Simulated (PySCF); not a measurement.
C$_{6}$H$_{14}$B, charge +1, singlet, at the geometry of the source list (a state made from the parent by changing its charge); PySCF with CCSD(T)/STO-3G.

The PySCF input:
```python
from pyscf import gto, scf, cc

mol = gto.M(
    atom='''
C    -1.15650000    1.72740000    0.33810000
C    -1.16410000    1.34330000   -0.96890000
B     0.07770000    0.20820000   -0.11650000
C    -0.43050000   -1.16540000    0.36340000
C    -1.90980000   -1.55100000    0.26410000
C     1.54000000    0.64170000   -0.36040000
C     2.63050000   -0.28080000    0.20100000
H    -0.56190000    2.56210000    0.68120000
H    -1.83810000    1.30390000    1.06240000
H    -0.62500000    1.91100000   -1.71430000
H    -1.90660000    0.65070000   -1.34340000
H     0.16300000   -1.96140000   -0.10250000
H    -0.13240000   -1.24440000    1.42240000
H    -2.21090000   -1.64960000   -0.77680000
H    -2.07500000   -2.51360000    0.74140000
H    -2.56120000   -0.82790000    0.74810000
H     1.70730000    0.70570000   -1.44610000
H     1.73500000    1.66410000   -0.01920000
H     3.61380000    0.11140000   -0.03870000
H     2.54880000   -0.35590000    1.27990000
H     2.55560000   -1.27930000   -0.21540000
''',
    basis='sto-3g',
    charge=1,
    verbose=4,
)

mf = scf.RHF(mol)
mf.kernel()

mycc = cc.CCSD(mf, frozen=7)
mycc.kernel()
et = mycc.ccsd_t()
print('E(CCSD(T)) = %.10f' % (mycc.e_tot + et))
```

What does PySCF print? Leave out banner, timings and long lists.


```
PySCF version 2.14.0

[INPUT] verbose = 4
[INPUT] num. atoms = 21
[INPUT] num. electrons = 54
[INPUT] charge = 1
[INPUT] spin (= nelec alpha-beta = 2S) = 0
[INPUT] symmetry False subgroup None
[INPUT] Mole.unit = angstrom
[INPUT] Symbol           X                Y                Z      unit          X                Y                Z       unit  Magmom
[...]
nuclear repulsion = 293.189998571502
number of shells = 35
number of NR pGTOs = 147
number of NR cGTOs = 49
basis = sto-3g
ecp = {}

******** <class 'pyscf.scf.hf.RHF'> ********
method = RHF
initial guess = minao
damping factor = 0
level_shift factor = 0
DIIS = <class 'pyscf.scf.diis.CDIIS'>
diis_start_cycle = 1
diis_space = 8
diis_damp = 0
SCF conv_tol = 1e-09
SCF conv_tol_grad = None
SCF max_cycles = 50
direct_scf = True
direct_scf_tol = 1e-13
Set gradient conv threshold to 3.16228e-05
Initial guess from minao.
init E= -258.128394163016
[...]
cycle= 1 E= -256.657191260647  delta_E= 1.47  |g|= 0.389  |ddm|= 5.14
[...]
cycle= 2 E= -256.718278902552  delta_E= -0.0611  |g|= 0.0876  |ddm|= 0.681
[...]
cycle= 3 E= -256.721874382579  delta_E= -0.0036  |g|= 0.0232  |ddm|= 0.168
[...]
cycle= 4 E= -256.722124705247  delta_E= -0.00025  |g|= 0.00304  |ddm|= 0.048
[...]
cycle= 5 E= -256.722131187813  delta_E= -6.48e-06  |g|= 0.00119  |ddm|= 0.00566
[...]
cycle= 6 E= -256.722132291086  delta_E= -1.1e-06  |g|= 0.000262  |ddm|= 0.00291
[...]
cycle= 7 E= -256.722132354638  delta_E= -6.36e-08  |g|= 0.000122  |ddm|= 0.000635
[...]
cycle= 8 E= -256.722132365223  delta_E= -1.06e-08  |g|= 3.25e-05  |ddm|= 0.000283
[...]
cycle= 9 E= -256.722132366499  delta_E= -1.28e-09  |g|= 9.03e-06  |ddm|= 0.000109
[...]
cycle= 10 E= -256.722132366583  delta_E= -8.38e-11  |g|= 2.07e-06  |ddm|= 2.86e-05
[...]
Extra cycle  E= -256.722132366589  delta_E= -6.48e-12  |g|= 9.11e-07  |ddm|= 4.01e-06
converged SCF energy = -256.722132366589

******** <class 'pyscf.cc.ccsd.CCSD'> ********
CC2 = 0
CCSD nocc = 20, nmo = 42
frozen orbitals 7
max_cycle = 50
direct = 0
conv_tol = 1e-07
conv_tol_normt = 1e-05
diis_space = 6
diis_start_cycle = 0
diis_start_energy_diff = 1e+09
Init t2, MP2 energy = -257.077929448467  E_corr(MP2) -0.355797081877984
Init E_corr(CCSD) = -0.355797081878546
cycle = 1  E_corr(CCSD) = -0.426162086444422  dE = -0.0703650046  norm(t1,t2) = 0.0732216
cycle = 2  E_corr(CCSD) = -0.447960887422019  dE = -0.021798801  norm(t1,t2) = 0.0270844
cycle = 3  E_corr(CCSD) = -0.460729949991323  dE = -0.0127690626  norm(t1,t2) = 0.0124215
cycle = 4  E_corr(CCSD) = -0.461429665742797  dE = -0.000699715751  norm(t1,t2) = 0.00307412
cycle = 5  E_corr(CCSD) = -0.46126332026399  dE = 0.000166345479  norm(t1,t2) = 0.00151226
cycle = 6  E_corr(CCSD) = -0.461227256080726  dE = 3.60641833e-05  norm(t1,t2) = 0.00040727
cycle = 7  E_corr(CCSD) = -0.461204066303745  dE = 2.3189777e-05  norm(t1,t2) = 0.000179228
cycle = 8  E_corr(CCSD) = -0.461201334452098  dE = 2.73185165e-06  norm(t1,t2) = 6.3762e-05
cycle = 9  E_corr(CCSD) = -0.46119950876158  dE = 1.82569052e-06  norm(t1,t2) = 2.77566e-05
cycle = 10  E_corr(CCSD) = -0.461201839153289  dE = -2.33039171e-06  norm(t1,t2) = 1.33287e-05
cycle = 11  E_corr(CCSD) = -0.46120219508991  dE = -3.55936621e-07  norm(t1,t2) = 4.43058e-06
cycle = 12  E_corr(CCSD) = -0.461202122728166  dE = 7.23617437e-08  norm(t1,t2) = 1.5652e-06
CCSD converged
E(CCSD) = -257.1833344893172  E_corr = -0.4612021227281664
CCSD(T) correction = -0.00549756988740725
E(CCSD(T)) = -257.1888320592
```
